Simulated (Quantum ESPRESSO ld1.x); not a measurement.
Results of a calculation; reference values are marked as such.
Fm3+, 97 electrons, occupied as [Rn] 5f11. Level of theory: Dirac Kohn-Sham, PBEsol, spin-unpolarised, spherical densities, point nucleus; open shells are shared between the two j in proportion to 2j + 1 (ld1.x of Quantum ESPRESSO 7.5).

Radial electron density D(r) = 4 pi r^2 rho(r):

| r (bohr) | D(r) (e/bohr) |
|---|---|
| 0.0005019 | 16.20 |
| 0.0006747 | 23.44 |
| 0.0009 | 33.18 |
| 0.00121 | 46.69 |
| 0.001627 | 64.29 |
| 0.00217 | 85.36 |
| 0.002917 | 110.0 |
| 0.003891 | 134.1 |
| 0.005231 | 154.2 |
| 0.007033 | 163.6 |
| 0.00938 | 159.5 |
| 0.01261 | 147.0 |
| 0.01696 | 141.7 |
| 0.02261 | 158.3 |
| 0.0304 | 188.4 |
| 0.04088 | 195.3 |
| 0.05452 | 170.2 |
| 0.0733 | 165.3 |
| 0.09777 | 193.5 |
| 0.1314 | 172.4 |
| 0.1767 | 127.7 |
| 0.2357 | 143.9 |
| 0.3169 | 121.2 |
| 0.4261 | 62.64 |
| 0.5683 | 51.61 |
| 0.764 | 41.41 |
| 1.027 | 24.55 |
| 1.37 | 14.00 |
| 1.842 | 5.756 |
| 2.457 | 1.364 |
| 3.303 | 0.1452 |
| 4.441 | 0.005815 |

D(r) has 4 maxima, at r = 0.00738, 0.0371, 0.105, 0.253 bohr, and minima at 0.0160, 0.0655, 0.184 bohr, inside which lie 2.13, 10.81, 30.33 electrons.

Time and hardware: the calculation behind this needed 1.1 s on one thread (processor not recorded).
